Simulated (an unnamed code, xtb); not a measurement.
One start relaxed at several levels (xtb for GFN2-xTB, else the unnamed code in def2-TZVP; the unnamed code runs unrestricted): [SiBr2]+ (intended: bonds Si1–Br2, Si1–Br3), all coordinates scaled by 0.88.

```xyz
3

Si     0.2634     0.5583     0.5877
Br     1.0306     0.1216    -1.1954
Br    -1.2940    -0.6798     0.6078
```
Charge +1, spin multiplicity 2.

Bonds are judged by distance (1.2 times the sum of covalent radii, 1.32 for bridging hydrogen, 1.5 where pieces are held stiffly; atoms across a flat four-ring of two O, N, S or halogen bridges, and doubly bridged s-block atoms, are not joined).

The multiplicity alone is fixed; the levels may sit in different spatial states.

| level | first stationary point | lowering from it (kcal/mol) | final structure | point group | Br–Si bonds (Å) | lowest mode (cm⁻¹) | rough cost (core-s, shared machine) |
|---|---|---|---|---|---|---|---|
| GFN2-xTB | minimum | 0.0 | same bonds | C2v | 2.169 | 85 | - |
| PBE | minimum | 0.0 | same bonds | C2v | 2.152 | 113 | 50 |
| PBE0 | minimum | 0.0 | same bonds | C2v | ? | ? | 100 |

Q: Estimate the withheld PBE0 entries.

A: 
- PBE0, Br–Si bonds (Å): 2.128
- PBE0, lowest mode (cm⁻¹): 121

GFN2-xTB: This xTB method has no spin polarisation; the multiplicity only sets the occupations.
PBE: At the end point <S²> = 0.75.
PBE0: At the end point <S²> = 0.76.
